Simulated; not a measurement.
`N=C[O][AlH2]`, relaxed with RKS PBE0-D4/def2-TZVP from a PBE-D4/def2-SVP geometry. The force threshold is 0.005 eV/Å; the program also tests the step.

Total charge 0; spin multiplicity 1.

Start:

```xyz
8

N    -1.021    1.672   -0.056
C    -0.484    0.951    0.847
O     0.203   -0.212    0.729
Al    0.752   -1.328   -0.492
H    -0.881    1.261   -0.998
H    -0.556    1.269    1.909
H     1.564   -2.560    0.089
H     0.423   -1.054   -2.028
```

(1) By how much does the energy fall, and how many steps does the optimiser take? (Best estimate.)

(2) Which bonds change most? (Best estimate.)

(3) Give the relaxed structure. (Best estimate.)

## Answers

(1) Computed: 5.17 kJ/mol, in 36 steps, 4 of them rejected.

(2) The calculation gave: O3–Al4 from 1.743 to 1.708 Å; C2–H6 from 1.111 to 1.091 Å; C2–O3 from 1.357 to 1.340 Å; Al4–H8 from 1.595 to 1.578 Å.

(3) The program gave:
```xyz
8

N    -1.172    1.540   -0.039
C    -0.425    0.963    0.793
O     0.106   -0.266    0.728
Al    0.804   -1.271   -0.464
H    -1.357    0.955   -0.854
H    -0.158    1.478    1.717
H     1.171   -2.719    0.027
H     1.030   -0.680   -1.909
```

Wall times of runs on this molecule (8 atoms): PBE0-D4/def2-SVP single point, 1.1 s; PBE0-D4/def2-TZVP vibrational analysis, 99 s; PBE0-D4/def2-TZVP relaxation, 1.9 min. They ran on 2 threads of Arm Neoverse V1. The hosts were shared, so the times are rough. The program was a development build.
